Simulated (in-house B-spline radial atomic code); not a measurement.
Orbital energies and mean radii along the 83-electron series, configuration 1s2 2s2 2p6 3s2 3p6 3d10 4s2 4p6 4d10 4f14 5s2 5p6 5d10 5f5/2(3) 6s2. The effective charge is n√(-2ε), a non-relativistic measure. Computed with an all-electron radial atomic-structure program (B-spline basis): Dirac-Hartree-Fock, jj configuration that fills j = l - 1/2 first, finite nuclei.

For ions that NIST doesn't list, the configuration is carried over from the isoelectronic series.

| ion | Z | energy of 5f5/2 (Eh) | mean radius of 5f5/2 (bohr) | energy of 5d3/2 (Eh) | mean radius of 5d3/2 (bohr) | energy of 5p1/2 (Eh) | mean radius of 5p1/2 (bohr) | effective charge of 5f5/2 |
| --- | --- | --- | --- | --- | --- | --- | --- | --- |
| Cf15+ | 98 | -10.041 | 0.87766 | -15.633 | 0.72763 | -23.381 | 0.60703 | 22.406 |
| Es16+ | 99 | -11.159 | 0.8458 | -16.985 | 0.70984 | -25.119 | 0.59345 | 23.621 |
| Fm17+ | 100 | -12.322 | 0.81673 | -18.383 | 0.69297 | -26.919 | 0.58037 | 24.822 |
| Md18+ | 101 | -13.531 | 0.79005 | -19.827 | 0.67693 | -28.783 | 0.56775 | 26.011 |
| No19+ | 102 | -14.785 | 0.76543 | -21.317 | 0.66166 | -30.71 | 0.55557 | 27.189 |
| Lr20+ | 103 | -16.083 | 0.74261 | -22.853 | 0.64711 | -32.702 | 0.5438 | 28.357 |
| Rf21+ | 104 | -17.425 | 0.72137 | -24.434 | 0.63322 | -34.759 | 0.53241 | 29.517 |
| Db22+ | 105 | -18.81 | 0.70153 | -26.06 | 0.61994 | -36.883 | 0.52139 | 30.668 |
| Sg23+ | 106 | -20.239 | 0.68294 | -27.732 | 0.60723 | -39.074 | 0.51072 | 31.811 |
| Bh24+ | 107 | -21.711 | 0.66547 | -29.448 | 0.59505 | -41.333 | 0.50037 | 32.947 |
| Hs25+ | 108 | -23.225 | 0.64901 | -31.21 | 0.58337 | -43.662 | 0.49033 | 34.077 |

Task: How does the screening of 5f5/2 change?

Result: Z less the effective charge goes from 75.59 at Z = 98 to 73.92 at Z = 108.

Cost: 11 timed runs behind this needed 0.89 to 1.4 s of wall time each (median 1.3 s), on one thread (processor not recorded).
